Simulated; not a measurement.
Reactions of C8H17Cl (`CCCCCCCCCl`).

Isolated molecules relaxed with PBE0-D4/def2-TZVP; ΔE leaves out vibrations. CCSD(T)/CBS adds triple-zeta CCSD(T) − MP2 to the extrapolated MP2 energy (def2 sets, frozen cores). This one scheme is used for every species. DFT in def2-TZVPP. B3LYP here is the variant with VWN-RPA as its local correlation; programs differ in this. One conformer a species, not always the lowest.

```json
{"reaction": "`CCCCCCCCCl` + NH₃ → `CCCCN` + `CCCCCl`", "CCSD(T)/CBS(def2) (kcal/mol)": "9.2"}
{"reaction": "`CCCCCCCCCl` + `CC` → `CCCCCCCC` + `CCCl`", "CCSD(T)/CBS(def2) (kcal/mol)": "0.5"}
{"reaction": "`CCCCCCCCCl` + H₂ → `CCl` + `CCCCCCC`", "CCSD(T)/CBS(def2) (kcal/mol)": "?"}
{"reaction": "`CCCCCCCCCl` + `CCl` → `ClCCCCCl` + `CCCCC`", "CCSD(T)/CBS(def2) (kcal/mol)": "-2.1"}
```

Problem. Fill in the missing values. (An estimate is asked.)

Solution. Computed: `CCCCCCCCCl` + H₂ → `CCl` + `CCCCCCC`: -11.5 kcal/mol.

Largest T1 diagnostic: 0.009, for `ClCCCCCl`.

Wall times of runs on species here: CCSD(T)/def2-TZVPP single point (12 runs), 0.1 s to 4.1 min each. They ran on 2 to 6 threads of various AMD EPYC, Arm Neoverse and Intel Xeon processors (where recorded), plus one NVIDIA H100 GPU for 5 of the runs. Some shared hosts and GPUs; development build.
